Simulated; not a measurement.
Results of a calculation; reference values are marked as such.
Correlation energies from several functionals, in hartree. Species: Kr [Kr]; Tm46+ [Ar] 3d5; Zr4+ [Kr]; Al+ [Ne] 3s2. Code: a radial shooting solver on a logarithmic mesh with Libxc functionals. Model: non-relativistic Kohn-Sham, exchange-only PBE, spin-polarised, spherical densities, point nucleus. Every spin shell is full or empty, so the densities are truly spherical. Functionals are evaluated on that one density, not self-consistently.

functional       Kr    Tm46+     Zr4+       Al+
PW92        -3.2665  -2.8637  -3.4733  -0.93011
VWN5        -3.2811  -2.8732  -3.4889  -0.93450
Chachiyo    -3.2189  -2.8282  -3.4268  -0.91280
PBE         -1.7610  -1.2181  -1.8537  -0.42156
LYP         -1.7484  -1.2213  -1.8257  -0.48143
P86         -2.0036  -1.6796  -2.1129  -0.47969
PW91        -1.9086  -1.4153  -2.0171  -0.46490
AM05        -3.0183  -2.6477  -3.2169  -0.83683
TPSS        -1.7647  -1.2233  -1.8571  -0.42630
revTPSS     -1.7920  -1.2331  -1.8812  -0.43917
SCAN        -1.7581  -1.2192  -1.8424  -0.42572
r2SCAN      -1.7722  -1.2309  -1.8590  -0.42919
B95         -2.1093  -1.8091  -2.2730  -0.49435

Time and hardware: 4 timed runs behind this needed 0.17 to 0.26 s of wall time each, on one thread of Arm Neoverse N1. The hosts were shared with other jobs.
